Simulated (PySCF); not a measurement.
## r²SCAN beside CCSD(T) along the sixth-period p block: bonds to Si

r²SCAN and CCSD(T) in PySCF with def2-SVPD on every atom (core potentials on Tl, Pb, Bi, At), for the lowest determinant that a PBE0 search found; no spin–orbit coupling.

| molecule | state (unpaired electrons) | r²SCAN Re (Å) | r²SCAN ωe (cm⁻¹) | r²SCAN De (eV) | CCSD(T) Re (Å) | CCSD(T) ωe (cm⁻¹) | CCSD(T) De (eV) |
| --- | --- | --- | --- | --- | --- | --- | --- |
| TlSi | quartet (σ ↑, π ↑↑) | 2.686 | 230 | 2.34 | ? | ? | ? |
| SiPb | triplet (π ↑↑) | 2.603 | 317 | 2.62 | 2.623 | 307 | 2.13 |
| SiBi | doublet (π ↑) | 2.478 | 373 | 2.48 | 2.510 | 353 | 2.01 |
| SiAt | doublet (π ↑) | 2.566 | 325 | 3.02 | 2.590 | 314 | 2.57 |

Q: Estimate the CCSD(T) values of TlSi by adding the mean shift from r²SCAN to CCSD(T) of the other rows, and compare with the calculation.

A: The mean shifts are +2.5 pm, -14 cm⁻¹ and -0.47 eV, which give 2.711 Å, 216 cm⁻¹ and 1.87 eV. CCSD(T)/def2-SVPD gives Re = 2.718 Å, ωe = 227 cm⁻¹, De = 1.95 eV.

Q: What are the mean differences of r²SCAN from CCSD(T) over the whole series?

A: Re -2.7 pm, ωe +11 cm⁻¹, De +0.45 eV.

In a basis of this size CCSD(T) is itself not converged; it tends to give bonds that are too long and too weak.

Correlated steps freeze 9 core orbitals. Correlated levels converge slowly with the basis: in double zeta they bind strong bonds too weakly, by up to about 1 eV, and carry superposition errors of some tenths. Spin–orbit coupling is left out, which matters for elements this heavy, above all for dissociation energies. States were picked by a PBE0 search and need not be the measured ground states.
